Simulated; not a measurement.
`BOCC` + `FB[SeH]` → `CC[Se]BF` + `BO`  (substitution at a C–O bond)

Program: an electronic-structure code. Geometries: PBE0-D4/def2-TZVP. ΔE: electronic, gas phase. CCSD(T)/CBS is the MP2 limit (def2-TZVPP, def2-QZVPP) plus CCSD(T) − MP2 in def2-TZVPP, frozen cores. This one scheme is used for every species. DFT in def2-TZVPP. B3LYP here is the variant with VWN-RPA as its local correlation; programs differ in this. For Se outer-core shells are correlated without core-valence functions, which leaves a few kJ/mol of doubt a bond. Scalar relativity is left out up to krypton. One conformer a species, not always the lowest.

```
             level  ΔE (eV)
          B3LYP-D4    -0.35
           ωB97M-V    -0.37
               PBE    -0.36
     HF/def2-TZVPP    -0.23
   CCSD/def2-TZVPP    -0.38
    MP2/def2-QZVPP    -0.51
SCS-MP2/def2-QZVPP    -0.44
    CCSD/CBS(def2)    -0.40
```

What does CCSD(T)/CBS give? (Best estimate.)

The program gave: -0.42 eV. The listed levels differ from it by 0.07, 0.05, 0.06, 0.19, 0.04, -0.09, -0.02, 0.02 eV.

Largest T1 diagnostic among the species: 0.014.

In def2-TZVPP, CCSD(T) changes the Hartree–Fock value by −0.18 eV (the triples alone add −0.03 eV) and MP2 changes it by −0.27 eV. The D4 term adds −0.06 eV with B3LYP and −0.03 eV with PBE0; it sums over pairs of atoms, weighted by their polarisabilities, and B3LYP, whose exchange is more repulsive, gets the larger term.

CCSD(T)/CBS has its own doubt, a few kJ/mol and more with outer-core shells, so smaller differences from it don't rank the levels.

Wall-clock times of runs on species here (5 to 11 atoms): PBE0-D4/def2-TZVPP single point (4 runs), 0.65 to 3.6 s each; wB97M-V/def2-TZVPP single point (4 runs), 2.7 to 14 s each; PBE0-D4/def2-TZVP relaxation (4 runs), 3.9 to 40 s each; PBE0-D4/def2-TZVP vibrational analysis (3 runs), 13 to 76 s each. They ran on 2 to 4 threads of Arm Neoverse V1 or Arm Neoverse V2 (where recorded). Some hosts were shared, and the program was a development build.
